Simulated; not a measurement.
All-electron atom: Ca II in [Ar] 4s1. Calculated with a radial shooting solver on a logarithmic mesh with Libxc functionals: scalar-relativistic Kohn-Sham, LB94 model potential, spin-polarised, spherical densities, finite nucleus; open shells are filled with parallel spins first; Fermi nuclear charge, rms radius 3.4776 fm.

Unscreened Slater integrals over Kohn-Sham orbitals (cm^-1). They are taken over the spin-up orbitals.

\begin{tabular}{lr}
integral & value \\ \hline
F0(4s,4s) & 58215 \\
F0(4s,3p) & 74453 \\
G1(4s,3p) & 5806.8 \\
F0(4s,3s) & 75141 \\
G0(4s,3s) & 4041.0 \\
F0(4s,2p) & 81535 \\
G1(4s,2p) & 2106.8 \\
F0(3p,3p) & 157750 \\
F2(3p,3p) & 78918 \\
F0(3p,3s) & 164130 \\
G1(3p,3s) & 108830 \\
F0(3p,2p) & 215450 \\
F2(3p,2p) & 39664 \\
G0(3p,2p) & 15469 \\
G2(3p,2p) & 15885 \\
F0(3s,3s) & 171370 \\
F0(3s,2p) & 228450 \\
G1(3s,2p) & 17696 \\
F0(2p,2p) & 616250 \\
F2(2p,2p) & 287870 \\
\end{tabular}

The calculation behind this took 2.8 s on one thread (processor not recorded).
